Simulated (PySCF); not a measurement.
# Relaxation of quartet EsH₂

These are results of UPBE0/[Es Stuttgart RSC 1997 with ECP60, H def2-TZVP], scalar-relativistic core potentials, density fitting, no spin–orbit coupling, PySCF, not measurements. A (50,194) grid was used.

A start displaced from a saddle point along its imaginary mode, of C2v symmetry, held to at least that symmetry:

```xyz
3
charge 0 multiplicity 4, angstrom
Es    0.0000   -0.0010    0.0000
H     0.0000    0.1200    2.1555
H     0.0000    0.1200   -2.1555
```

Optimiser trace:
```tsv
step	E − E(last) (kJ/mol)	largest gradient (Eh/bohr)
0	50.69	0.00338
1	48.21	0.00576
2	42.01	0.00740
3	32.93	0.00920
4	25.34	0.01649
5	17.96	0.01270
6	4.81	0.00597
7	0.21	0.00101
8	0.01	0.00052
9	0.00	0.00006
```

It ends at C2v with Es–H 2.029 Å (×2); H–Es–H 109.1°. A frequency run shows a minimum. Other isomers or separated fragments may lie lower.

Final geometry:
```xyz
3
charge 0 multiplicity 4, angstrom
Es    0.0000   -0.0093    0.0000
H     0.0000    1.1677    1.6529
H     0.0000    1.1677   -1.6529
```

Other spin states or occupations of the open shell can lie lower. The pruned grid is coarse for the open f shell: energies are uncertain by about 2 kJ/mol and soft modes are noisy. No spin–orbit coupling is included, which matters more the heavier the element.

The relaxation took about 4 core-minutes on a shared host.
